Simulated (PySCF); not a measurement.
Screening by computed properties: pick the candidate that meets the target.

All species are isolated and taken at one optimised geometry, non-relativistic unless stated. Electronic properties by PySCF.

Dipoles, sizes and rotational constants follow the conformer. The torsions of the flexible species, by atom-mapped SMILES:
- `[N:1]#[C:2]/[CH:3]=[CH:4]\[SiH:5]([F:6])[F:7]`: C3–C4–Si5–F6 130°
- `[CH3:1][CH2:2][CH2:3][O:4][C@@H:5]1[CH2:6][SiH2:7]1`: C1–C2–C3–O4 176°, C2–C3–O4–C5 178°, C3–O4–C5–C6 -77°
- `[CH:1]#[C:2][Si@H:3]([OH:4])[O:5]/[CH:6]=[CH:7]\[Cl:8]`: C2–Si3–O5–C6 -62°, Si3–O5–C6–C7 -7°, H–O4–Si3–C2 -70°

The conformers of `CC[C@H]1CC[SiH2]O1` aren't listed.

Question: Wanted: lowest triplet excitation (Tamm–Dancoff) between 4 eV and 6 eV (TDA wB97X-D/def2-SVPD) and HOMO–LUMO gap above 10.3 eV (wB97X-D/def2-SVPD), at GFN2-xTB geometries. Which candidate meets both?
A. `N#C[C@@]1(F)[SiH2][C@@H]1F`
B. `CC[C@H]1CC[SiH2]O1`
C. `CCCO[C@@H]1C[SiH2]1`
D. `N#C/C=C\[SiH](F)F`

Answer: C. Computed values:
```
                   species  lowest triplet excitation (Tamm–Dancoff)  HOMO–LUMO gap
         N#C/C=C\[SiH](F)F                                   3.69 eV       10.06 eV
N#C[C@@]1(F)[SiH2][C@@H]1F                                   4.70 eV       10.17 eV
       CCCO[C@@H]1C[SiH2]1                                   5.01 eV       10.47 eV
        CC[C@H]1CC[SiH2]O1                                   7.00 eV       11.82 eV
```

Question: Wanted: static isotropic polarisability between 64 au and 90 au (wB97X-D/def2-SVPD) and dipole moment above 2.5 D (wB97X-D/def2-SVPD), at GFN2-xTB geometries. Which candidate meets both?
A. `N#C[C@@]1(F)[SiH2][C@@H]1F`
B. `C#C[Si@H](O)O/C=C\Cl`
C. `N#C/C=C\[SiH](F)F`
D. `CCCO[C@@H]1C[SiH2]1`

Answer: A. Computed values:
| species | static isotropic polarisability | dipole moment |
| --- | --- | --- |
| N#C/C=C\[SiH](F)F | 62.0 au | 2.86 D |
| N#C[C@@]1(F)[SiH2][C@@H]1F | 66.9 au | 4.39 D |
| C#C[Si@H](O)O/C=C\Cl | 87.2 au | 2.20 D |
| CCCO[C@@H]1C[SiH2]1 | 93.7 au | 0.93 D |

Question: Wanted: electronic spatial extent ⟨r²⟩ about the centre of nuclear charge above 1000 bohr² (wB97X-D/def2-SVPD) and lowest singlet excitation above 6.2 eV (TDDFT wB97X-D/def2-SVPD), at GFN2-xTB geometries. Which candidate meets both?
A. `N#C/C=C\[SiH](F)F`
B. `O(CCC)[C@H]1[SiH2]C1`
C. `N#C[C@@]1(F)[SiH2][C@@H]1F`
D. `N#C/C(F)=C(/F)[SiH3]`

Answer: B. Computed values:
| species | electronic spatial extent ⟨r²⟩ about the centre of nuclear charge | lowest singlet excitation |
| --- | --- | --- |
| N#C[C@@]1(F)[SiH2][C@@H]1F | 835 bohr² | 5.29 eV |
| N#C/C(F)=C(/F)[SiH3] | 956 bohr² | 5.66 eV |
| N#C/C=C\[SiH](F)F | 1018 bohr² | 6.03 eV |
| O(CCC)[C@H]1[SiH2]C1 | 1524 bohr² | 6.34 eV |

Cost: 6 timed runs behind this (TDDFT wB97X-D/def2-SVPD; inputs of 10 to 19 atoms) took 29 s to 2.6 min of wall time each (median 58 s), on one thread of various Arm Neoverse and Intel Xeon processors (where recorded). Some hosts were shared, so the times are rough.
